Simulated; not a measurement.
Consider the cleavage of the Si–Si bond: `[SiH3][SiH2]CS` + H–F → `F[SiH2]CS` + SiH₄.

Program: an electronic-structure code. Geometries: PBE0-D4/def2-TZVP. ΔE: electronic, gas phase. CBS: MP2 limit from def2 TZ/QZ plus the TZ coupled-cluster correction, frozen cores. This one scheme is used for every species. Functionals use def2-TZVPP. B3LYP here is the variant with VWN-RPA as its local correlation; programs differ in this. One conformer a species, not always the lowest.

```tsv
level	ΔE (kJ/mol)
B3LYP-D4	-139.1
PBE	-119.3
```

(1) What does CCSD(T)/CBS give? (Estimate.)

Largest T1 diagnostic among the species: 0.012.

## Answers

(1) Computed: -134.2 kJ/mol. The listed levels differ from it by -4.9, 14.9 kJ/mol.

In def2-TZVPP, CCSD(T) changes the Hartree–Fock value by +33.7 kJ/mol (the triples alone add +4.5 kJ/mol) and MP2 changes it by +29.4 kJ/mol. The D4 term adds +8.1 kJ/mol with B3LYP and +4.7 kJ/mol with PBE0; it sums over pairs of atoms, weighted by their polarisabilities, and B3LYP, whose exchange is more repulsive, gets the larger term.

CCSD(T)/CBS has its own doubt, a few kJ/mol and more with outer-core shells, so smaller differences from it don't rank the levels.

Wall-clock times of runs on species here (2 to 12 atoms): PBE0-D4/def2-TZVPP single point (4 runs), 0.15 to 3 s each; CCSD(T)/def2-TZVPP single point (4 runs), 0.25 to 71 s each. They ran on 2 to 4 threads of AMD EPYC 7B13 or Intel Xeon Platinum 8581C (where recorded). Some hosts were shared with other jobs. The program was a development build.
